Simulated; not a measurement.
Reactions of CH9AlSiSn, SMILES `[CH3][SnH]([AlH2])[SiH3]`.

Isolated molecules relaxed with PBE0-D4/def2-TZVP; ΔE leaves out vibrations. CCSD(T)/CBS adds triple-zeta CCSD(T) − MP2 to the extrapolated MP2 energy (def2 sets, frozen cores). This one scheme is used for every species. Functionals use def2-TZVPP. def2 core potentials past Kr. For As, Ge, I, Sn outer-core shells are correlated without core-valence functions, which leaves a few kJ/mol of doubt a bond. Scalar relativity is left out up to krypton. Each species was taken in one conformer, which may not be the lowest.

| reaction | PBE0-D4 (kJ/mol) | ωB97M-V (kJ/mol) | CCSD(T)/CBS(def2) (kJ/mol) |
| --- | --- | --- | --- |
| `[CH3][SnH]([AlH2])[SiH3]` + `[NH2][GeH3]` → `[SiH3][NH][GeH3]` + `[CH3][SnH2][AlH2]` | -11 | -25 | -20 |
| `[CH3][SnH]([AlH2])[SiH3]` + H₂O → `[OH][AlH2]` + `[CH3][SnH2][SiH3]` | -84 | -103 | -92 |
| `[CH3][SnH]([AlH2])[SiH3]` + `C[SiH](C)I` → `[CH3][SnH]([CH3])[AlH2]` + `C[SiH]([SiH3])I` | 56 | 60 | 54 |
| `[CH3][SnH]([AlH2])[SiH3]` + `CC[AsH]C` → `C[AsH]C[SiH3]` + `[CH3][SnH]([CH3])[AlH2]` | 15 | 4 | 4 |
| `[CH3][SnH]([AlH2])[SiH3]` + `BN=C=C` → `[BH2][SnH]([CH3])[SiH3]` + `C=C=[N][AlH2]` | 72 | 56 | 56 |
| `[CH3][SnH]([AlH2])[SiH3]` + `C1[SiH2][AsH]1` → `[SiH3][As]1C[SiH2]1` + `[CH3][SnH2][AlH2]` | -6 | -9 | -6 |
| `[CH3][SnH]([AlH2])[SiH3]` + `N[SiH](O)S` → `[CH3][SnH2][AlH2]` + `N[SiH](O)S[SiH3]` | -27 | -34 | -28 |

Largest T1 diagnostic: 0.017, for `BN=C=C`.

Wall-clock times of runs on species here (3 to 13 atoms): PBE0-D4/def2-TZVPP single point (19 runs), 0.2 to 6 s each; wB97M-V/def2-TZVPP single point (19 runs), 0.55 to 19 s each; PBE0-D4/def2-TZVP relaxation (19 runs), 0.8 s to 2.5 min each; CCSD(T)/def2-TZVPP single point (19 runs), 0.3 s to 5.1 min each. They ran on 2 to 4 threads of various AMD EPYC, Arm Neoverse and Intel Xeon processors (where recorded). Some hosts were shared, and the program was a development build.
